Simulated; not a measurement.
Reactions of CH₅ClGeS, SMILES `[CH3][GeH]([SH])[Cl]`.

Computed with an electronic-structure code on PBE0-D4/def2-TZVP structures; ΔE is electronic, products minus reactants. CCSD(T)/CBS is the MP2 limit (def2-TZVPP, def2-QZVPP) plus CCSD(T) − MP2 in def2-TZVPP, frozen cores. This one scheme is used for every species. Functionals use def2-TZVPP. Triplets are unrestricted, without spin–orbit coupling. def2 core potentials past Kr. For Ge, I, Se outer-core shells are correlated without core-valence functions, which leaves a few kJ/mol of doubt a bond. Scalar relativity is left out up to krypton. Each species was taken in one conformer, which may not be the lowest.

```tsv
reaction	CCSD(T)/CBS(def2) (kcal/mol)
`[CH3][GeH]([SH])[Cl]` + SiH₄ → `[CH3][GeH]([SiH3])[SH]` + HCl	15.8
`[CH3][GeH]([SH])[Cl]` + HI → `[CH3][GeH]([Cl])[I]` + H₂S	?
`[CH3][GeH]([SH])[Cl]` → `[CH2]` (triplet) + `[SH][GeH2][Cl]`	115.1
`[CH3][GeH]([SH])[Cl]` → `[CH3][Ge][Cl]` + H₂S	37.7
`[CH3][GeH]([SH])[Cl]` → `C[S][GeH2][Cl]`	12.9
`[CH3][GeH]([SH])[Cl]` + H₂ → `[CH3][GeH2][Cl]` + H₂S	8.3
`[CH3][GeH]([SH])[Cl]` + H₂Se → `[CH3][GeH]([Cl])[SeH]` + H₂S	-3.0
`[CH3][GeH]([SH])[Cl]` + H–F → `[F][GeH]([SH])[Cl]` + CH₄	?
`[CH3][GeH]([SH])[Cl]` → CH₄ + `[SH][Ge][Cl]`	9.8
`[CH3][GeH]([SH])[Cl]` + CH₃OH → `C[O][GeH]([SH])[Cl]` + CH₄	?
```

(1) Fill in the missing values. (Best estimate.)

Largest T1 diagnostic: 0.014, for `[SH][Ge][Cl]`.

Results:

(1) The calculation gave: `[CH3][GeH]([SH])[Cl]` + HI → `[CH3][GeH]([Cl])[I]` + H₂S: -9.1 kcal/mol; `[CH3][GeH]([SH])[Cl]` + H–F → `[F][GeH]([SH])[Cl]` + CH₄: -14.6 kcal/mol; `[CH3][GeH]([SH])[Cl]` + CH₃OH → `C[O][GeH]([SH])[Cl]` + CH₄: -11.1 kcal/mol.

Wall times of runs on species here (2 to 12 atoms): PBE0-D4/def2-TZVPP single point (21 runs), 0.05 to 6.5 s each on 2 to 4 threads; PBE0-D4/def2-TZVP vibrational analysis (19 runs), 0.15 s to 2.9 min each on 2 to 4 threads, plus one NVIDIA H100 GPU for one of the runs. They ran on various AMD EPYC, Arm Neoverse and Intel Xeon processors (where recorded). Some hosts and some GPUs were shared, so the times are rough. The program was a development build.
